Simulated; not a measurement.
Computed with an electronic-structure code on PBE0-D4/def2-TZVP structures; ΔE is electronic, products minus reactants. CCSD(T)/CBS adds triple-zeta CCSD(T) − MP2 to the extrapolated MP2 energy (def2 sets, frozen cores). This one scheme is used for every species. DFT in def2-TZVPP. For Ga outer-core shells are correlated without core-valence functions, which leaves a few kJ/mol of doubt a bond. Scalar relativity is left out up to krypton. One conformer a species, not always the lowest.

Reaction (formal loss of a carbene): `FC[S][GaH2]` → `[CH]F` + `[SH][GaH2]`

```json
{"level": "ωB97X-V", "ΔE (kJ/mol)": "356.7"}
{"level": "r2SCAN0", "ΔE (kJ/mol)": "374.3"}
```

(1) What does CCSD(T)/CBS give? (Best estimate.)

Largest T1 diagnostic among the species: 0.018.

Results:

(1) Computed: +351.9 kJ/mol. The listed levels differ from it by 4.8, 22.4 kJ/mol.

The D4 term adds +12.0 kJ/mol with B3LYP and +6.3 kJ/mol with PBE0; it sums over pairs of atoms, weighted by their polarisabilities, and B3LYP, whose exchange is more repulsive, gets the larger term. At CCSD(T), def2-SVP lies −15.1 kJ/mol from the extrapolated value and def2-TZVPP −9.0 kJ/mol. From BLYP to BHLYP (50 % exact exchange), in def2-TZVPP and without D4, ΔE moves by +16.5 kJ/mol.

CCSD(T)/CBS has its own doubt, a few kJ/mol and more with outer-core shells, so smaller differences from it don't rank the levels.

B3LYP here is the variant with VWN-RPA as its local correlation; programs differ in this.

Wall times of runs on species here (3 to 8 atoms): CCSD(T)/def2-SVP single point (3 runs), 0.46 to 2.9 s each; wB97X-V/def2-TZVPP single point (3 runs), 1.5 to 4.6 s each; PBE0-D4/def2-TZVP relaxation (3 runs), 6 to 54 s each; PBE0-D4/def2-TZVP vibrational analysis (3 runs), 5.5 to 73 s each. They ran on 2 to 4 threads of Arm Neoverse V2 (where recorded). Some hosts were shared, so the times are rough. The program was a development build.
